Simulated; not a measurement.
A geometry optimisation was started from the structure below. Al(Me)F, ligands placed rigidly round Al1: bent 120.

```xyz
6

Al    -1.1001     0.0112    -0.9181
C      0.6539     0.0112     0.0946
H      0.7065     0.7845     0.8649
H      1.5285     0.1398    -0.5513
H      0.7533    -0.9580     0.5955
F     -2.5420     0.0112    -0.0857
```
Charge 0, spin multiplicity 2.

Task: Describe the outcome of relaxing it with CAM-B3LYP/def2-TZVP, unrestricted.

Result: After 9 energy evaluations the energy has fallen by 4.02 kJ/mol and the intended bonds are there, in a shape that is bent, 116°. The end point (Cs): minimum.

Final distances Al1–C2 1.962 Å, Al1–F6 1.659 Å; angles at Al1 116°.

At the end point <S²> = 0.75. Bonds are judged by distance (1.2 times the sum of covalent radii, 1.32 for bridging hydrogen, 1.5 where pieces are held stiffly; atoms across a flat four-ring of two O, N, S or halogen bridges, and doubly bridged s-block atoms, are not joined).
